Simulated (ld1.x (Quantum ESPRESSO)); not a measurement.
## chromium PAW: all-electron and pseudo phase curves

* Element: chromium (Cr)
* Generator: ld1.x (Quantum ESPRESSO) 7.5
* Type: PAW
* Functional: LDA (PZ)
* Relativity: scalar-relativistic
* Frozen core: [Ne] 3s2
* Valence charge: 12
* Reference configuration: 3p6 3d5 4s1 4p0
* Partial waves: 4s (bound): rcut 2.30, rcutus 3.00 bohr; 4s channel at 0.05 Ry: rcut 2.30, rcutus 3.00 bohr; 3p (bound): rcut 1.70, rcutus 1.85 bohr; 4p (bound, empty): rcut 1.70, rcutus 1.85 bohr; 3d (bound): rcut 1.75, rcutus 2.20 bohr; 3d channel at 2.1 Ry: rcut 1.75, rcutus 2.20 bohr
* Local potential: all-electron potential smoothed inside 2.30 bohr (lloc = -1)
* Core correction: Bessel-smoothed model core, default radius (core density twice the valence density)
* Augmentation charge: BESSEL, radius 1.40 bohr

The phase is arctan(r·u′/u) with u = r·R(r), unwrapped; energies in Ry, scanned from -5 to 5 Ry. A pole is an energy at which the radial function vanishes at the test radius. The pseudo phase is shifted by a multiple of π to meet the all-electron one at the reference energy, and phase errors are pseudo minus all-electron; the curves can meet again beyond the range given. Levels narrower than the energy grid can be missing from the lists of poles. n/a: not evaluated, since a narrow level or a reset projector energy made the automatic matching unsafe.

```csv
channel,radius (bohr),reference energy (Ry),"poles, all-electron","poles, pseudo",unbroken range about the reference energy with phases within 0.05 rad,phase error 1 Ry above the reference energy (rad)
s,3.25,-0.31,0.68,"0.68, 2.68",below 2.0,-0.000
p,3.25,-0.08,1.39,1.39,n/a,n/a
d,3.25,-0.23,"-0.14, 2.70","-0.13, 2.71",below 4.1,+0.016
```

Phases in the d channel:

| E (Ry) | all-electron | pseudo |
| --- | --- | --- |
| -5.00 | 1.435 | 1.435 |
| -4.74 | 1.431 | 1.431 |
| -4.48 | 1.427 | 1.427 |
| -4.22 | 1.423 | 1.423 |
| -3.96 | 1.418 | 1.419 |
| -3.70 | 1.413 | 1.413 |
| -3.44 | 1.408 | 1.408 |
| -3.18 | 1.401 | 1.401 |
| -2.92 | 1.394 | 1.394 |
| -2.66 | 1.386 | 1.386 |
| -2.40 | 1.377 | 1.377 |
| -2.14 | 1.366 | 1.366 |
| -1.88 | 1.353 | 1.353 |
| -1.62 | 1.336 | 1.337 |
| -1.36 | 1.315 | 1.316 |
| -1.10 | 1.287 | 1.288 |
| -0.84 | 1.242 | 1.243 |
| -0.58 | 1.150 | 1.151 |
| -0.32 | 0.510 | 0.514 |
| -0.06 | -1.701 | -1.699 |
| 0.20 | -1.890 | -1.886 |
| 0.46 | -2.044 | -2.037 |
| 0.72 | -2.305 | -2.291 |
| 0.98 | -2.909 | -2.881 |
| 1.24 | -3.805 | -3.788 |
| 1.50 | -4.265 | -4.261 |
| 1.76 | -4.463 | -4.462 |
| 2.02 | -4.569 | -4.569 |
| 2.28 | -4.637 | -4.637 |
| 2.54 | -4.687 | -4.686 |
| 2.80 | -4.728 | -4.726 |
| 3.06 | -4.765 | -4.761 |
| 3.32 | -4.802 | -4.795 |
| 3.58 | -4.844 | -4.831 |
| 3.84 | -4.896 | -4.872 |
| 4.10 | -4.971 | -4.923 |
| 4.36 | -5.101 | -4.996 |
| 4.62 | -5.395 | -5.113 |
| 4.88 | -6.229 | -5.339 |

Time and hardware: the calculation behind this took 1 s of wall time on one thread (processor not recorded).
